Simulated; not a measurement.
A set of 12 reactions (carbene extrusion), with CCSD(T)/CBS values in kJ/mol:

```json
{"reaction": "`CC(C)(F)S` → `[CH2]` (triplet) + `CC(F)S`", "ΔE": "445.7"}
{"reaction": "`C[O][Al]([OH])[CH2]Cl` → `[CH2]` (triplet) + `C[O][Al]([OH])[Cl]`", "ΔE": "245.4"}
{"reaction": "`C[O][Ga]([CH3])[NH2]` → `[CH2]` (triplet) + `[CH3][Ga]([NH2])[OH]`", "ΔE": "374.4"}
{"reaction": "`CCCCl` → `CCCl` + `[CH2]` (triplet)", "ΔE": "436.6"}
{"reaction": "`CC(F)C(=N)O` → `[CH]F` + `CC(=N)O`", "ΔE": "366.5"}
{"reaction": "`CS(=O)(=O)Cc1ccccc1` → `[CH2]` (triplet) + `CS(=O)(=O)c1ccccc1`", "ΔE": "449.7"}
{"reaction": "`C[O][SnH]([Cl])[Cl]` → `[CH2]` (triplet) + `[OH][SnH]([Cl])[Cl]`", "ΔE": "380.6"}
{"reaction": "`C[Si](C)(F)S` → `[CH2]` (triplet) + `C[SiH](F)S`", "ΔE": "483.5"}
{"reaction": "`CO[SiH](C)Cl` → `[CH2]` (triplet) + `C[SiH](O)Cl`", "ΔE": "381.0"}
{"reaction": "`Cc1cccc([N+](=O)[O-])c1` → `[CH2]` (triplet) + `O=[N+]([O-])c1ccccc1`", "ΔE": "445.9"}
{"reaction": "`C[O][Nb](=[NH])([OH])[F]` → `[CH2]` (triplet) + `[NH]=[Nb]([OH])([OH])[F]`", "ΔE": "390.1"}
{"reaction": "`B[SiH](C)C` → `B[SiH2]C` + `[CH2]` (triplet)", "ΔE": "474.9"}
```

Isolated molecules relaxed with PBE0-D4/def2-TZVP; ΔE leaves out vibrations. CBS: MP2 limit from def2 TZ/QZ plus the TZ coupled-cluster correction, frozen cores. This one scheme is used for every species. Functionals use def2-TZVPP. B3LYP here is the variant with VWN-RPA as its local correlation; programs differ in this. Triplets are unrestricted, without spin–orbit coupling. def2 core potentials past Kr. For Ga, Nb, Sn outer-core shells are correlated without core-valence functions, which leaves a few kJ/mol of doubt a bond. Scalar relativity is left out up to krypton. Each species was taken in one conformer, which may not be the lowest.

Q: Give the mean, mean absolute and largest difference (level minus CCSD(T)/CBS, kJ/mol) for: PBE-D4, B3LYP-D4, ωB97M-V, B2PLYP, PBE, r2SCAN, B3LYP, MP2/def2-TZVPP, CCSD/def2-TZVPP, HF/def2-QZVPP, SCS-MP2/def2-QZVPP, HF/CBS(def2), MP2/CBS(def2), CCSD/CBS(def2). (An estimate is asked.)

A: the program gave:
```json
{"level": "PBE-D4", "mean": "8.2", "mean absolute": "8.2", "largest": "18.2"}
{"level": "B3LYP-D4", "mean": "-4.9", "mean absolute": "5.1", "largest": "-11.8"}
{"level": "ωB97M-V", "mean": "2.8", "mean absolute": "3.1", "largest": "5.8"}
{"level": "B2PLYP", "mean": "-9.1", "mean absolute": "9.1", "largest": "-14.5"}
{"level": "PBE", "mean": "0.9", "mean absolute": "3.8", "largest": "11.4"}
{"level": "r2SCAN", "mean": "-20.2", "mean absolute": "23.4", "largest": "-26.9"}
{"level": "B3LYP", "mean": "-16.4", "mean absolute": "16.4", "largest": "-25.1"}
{"level": "MP2/def2-TZVPP", "mean": "2.6", "mean absolute": "4.1", "largest": "21.8"}
{"level": "CCSD/def2-TZVPP", "mean": "-21.1", "mean absolute": "21.1", "largest": "-25.2"}
{"level": "HF/def2-QZVPP", "mean": "-139.3", "mean absolute": "139.3", "largest": "-161.2"}
{"level": "SCS-MP2/def2-QZVPP", "mean": "9.2", "mean absolute": "9.2", "largest": "11.9"}
{"level": "HF/CBS(def2)", "mean": "-139.3", "mean absolute": "139.3", "largest": "-161.1"}
{"level": "MP2/CBS(def2)", "mean": "12.8", "mean absolute": "12.8", "largest": "26.5"}
{"level": "CCSD/CBS(def2)", "mean": "-11.0", "mean absolute": "11.0", "largest": "-14.1"}
```

The largest T1 diagnostic in the set is 0.021, for `[NH]=[Nb]([OH])([OH])[F]` (customary mark 0.02).

CCSD(T)/CBS is a level of theory with its own doubt, and the functionals carry their triple-zeta basis error, so these figures describe this set and don't rank the functionals.

Wall times of runs on species here (3 to 21 atoms): PBE-D4/def2-TZVPP single point (26 runs), 0.5 to 15 s each on 2 to 4 threads, plus one NVIDIA H100 GPU for 6 of the runs; B3LYP-D4/def2-TZVPP single point (26 runs), 0.66 to 16 s each on 2 to 4 threads, plus one NVIDIA H100 GPU for 6 of the runs; CCSD(T)/def2-QZVPP single point (3 runs), 5.5 to 8.5 s each on 2 threads, plus one NVIDIA H100 GPU for one of the runs; wB97M-V/def2-TZVPP single point (26 runs), 1.6 to 40 s each on 2 to 4 threads, plus one NVIDIA H100 GPU for 6 of the runs; PBE0-D4/def2-TZVP relaxation (26 runs), 2.4 to 63 s each on 2 to 4 threads, plus one NVIDIA H100 GPU for 7 of the runs; PBE0-D4/def2-TZVP vibrational analysis (17 runs), 1.9 s to 4.3 min each on 2 to 4 threads, plus one NVIDIA H100 GPU for 2 of the runs. They ran on various AMD EPYC, Arm Neoverse and Intel Xeon processors (where recorded). Some hosts and some GPUs were shared, so the times are rough. The program was a development build.
